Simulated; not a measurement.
`Brc1ccsc1` + H₂O → `Oc1ccsc1` + HBr at 700 K and 1 bar (formal hydrolysis of a C–Br bond).

Isolated molecules relaxed with PBE0-D4/def2-TZVP; ΔE leaves out vibrations. CCSD(T)/CBS is the MP2 limit (def2-TZVPP, def2-QZVPP) plus CCSD(T) − MP2 in def2-TZVPP, frozen cores. This one scheme is used for every species. For Br outer-core shells are correlated without core-valence functions, which leaves a few kJ/mol of doubt a bond. Scalar relativity is left out up to krypton. One conformer a species, not always the lowest.

```csv
species,CCSD(T)/CBS energy (Eh),H − E (kJ/mol),S (J/(mol·K))
`Brc1ccsc1`,-3125.09364,216.5,427.3
H₂O,-76.37941,80.5,218.4
`Oc1ccsc1`,-627.54516,256.5,415.2
HBr,-2573.91920,36.5,223.7
```

H − E and S are ideal-gas, rigid-rotor, harmonic terms from PBE0-D4/def2-TZVP, for one conformer and one mirror image of each species. 1 Eh = 2625.50 kJ/mol, R = 8.31446 J/(mol·K).

By hand: ΔE, ΔH, ΔS and ΔG.

ΔE = (-627.54516) + (-2573.91920) − (-3125.09364) − (-76.37941) = 0.00869 Eh = 22.8 kJ/mol. Δ(H − E) = 256.5 + 36.5 − 216.5 − 80.5 = -4.0, so ΔH = 18.8 kJ/mol. ΔS = 415.2 + 223.7 − 427.3 − 218.4 = -6.8 J/(mol·K). ΔG = 18.8 − 700 × (-6.8)/1000 = 23.6 kJ/mol.

By hand: the equilibrium constant, and the temperature at which ΔG would vanish if ΔH and ΔS stayed fixed.

log₁₀ K = −ΔG/(RT ln 10) = -1.8. ΔH and −TΔS have one sign here, so there is no such temperature.

The number of gas molecules stays the same, so ΔS is small and ΔH decides. A doubt of 5 kJ/mol in ΔE shifts log₁₀ K by 0.4 here. Other conformers and mirror images would add mixing entropy, several J/(mol·K) or more a flexible species. These are equilibria of isolated gas molecules and say nothing of rates. Largest T1 diagnostic: 0.013 (customary marks: 0.02 for closed shells, 0.045 for open ones).

ΔS is within the doubt of such terms, so its sign, and with it that verdict, could turn.

Wall times of runs on species here (2 to 10 atoms): PBE0-D4/def2-TZVPP single point (4 runs), 0.2 to 4.8 s each on 2 to 4 threads; PBE0-D4/def2-TZVP relaxation (4 runs), 0.8 to 46 s each on 2 to 4 threads; MP2/def2-QZVPP single point (2 runs), 22 to 37 s each on 4 threads; PBE0-D4/def2-TZVP vibrational analysis (4 runs), 0.8 s to 3.9 min each on 2 to 4 threads. They ran on various AMD EPYC, Arm Neoverse and Intel Xeon processors (where recorded). Some hosts were shared, and the program was a development build.
